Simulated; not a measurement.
One change: `[OH][Ga]([OH])[Br]` becomes `[OH][Ga]([OH])[CH2]F`.

PBE0-D4/def2-TZVP geometries, multiplicity 1. Each molecule was computed in one conformer, which needn't be the lowest.

Scalar relativity is left out up to krypton.

| property | `[OH][Ga]([OH])[Br]` |
| --- | --- |
| size of the dipole moment (PBE/def2-TZVPP) / D | 1.45 |
| size of the dipole moment (B3LYP/def2-TZVPP) / D | 1.46 |
| HOMO energy (PBE0/def2-TZVPP) / eV | -8.72 |
| LUMO energy (PBE/def2-TZVPP) / eV | -2.23 |
| HOMO–LUMO gap (PBE/def2-TZVPP) / eV | 5.14 |
| HOMO energy (PBE/def2-TZVPP) / eV | -7.37 |

Give the same properties after the change, and the shifts. (Estimate.)

Computed: 
```
                                        property  `[OH][Ga]([OH])[CH2]F`  shift
  size of the dipole moment (PBE/def2-TZVPP) / D                    0.63  -0.82
size of the dipole moment (B3LYP/def2-TZVPP) / D                    0.68  -0.78
              HOMO energy (PBE0/def2-TZVPP) / eV                   -8.40   0.32
               LUMO energy (PBE/def2-TZVPP) / eV                   -1.27   0.96
             HOMO–LUMO gap (PBE/def2-TZVPP) / eV                    5.64   0.50
               HOMO energy (PBE/def2-TZVPP) / eV                   -6.92   0.45
```

With PBE0 the HOMO rises by 0.32 eV and the LUMO rises by 0.94 eV, so the gap widens by about 0.62 eV. PBE moves the HOMO by 0.45 eV and ωB97M-V by 0.28 eV. Dipoles are sizes alone; their direction can turn.

B3LYP here is the variant with VWN-RPA as its local correlation; programs differ in this.

Spin–orbit coupling is left out; it splits and shifts lone-pair levels of the heavy atoms by tenths of an eV.

Positive LUMOs are unbound, so they and the gaps depend on the basis.

Wall-clock times of runs on species here (6 to 9 atoms): PBE0-D4/def2-TZVPP single point (2 runs), 0.9 to 2.4 s each; B97M-V/def2-TZVPP single point, 1.9 s; wB97M-V/def2-TZVPP single point (2 runs), 2.8 to 9 s each; PBE0-D4/def2-TZVP relaxation (2 runs), 7 to 20 s each; PBE0-D4/def2-TZVP vibrational analysis, 27 s. They ran on 4 threads of AMD EPYC 9R45 or Arm Neoverse V2. The hosts were shared, so the times are rough. The program was a development build.
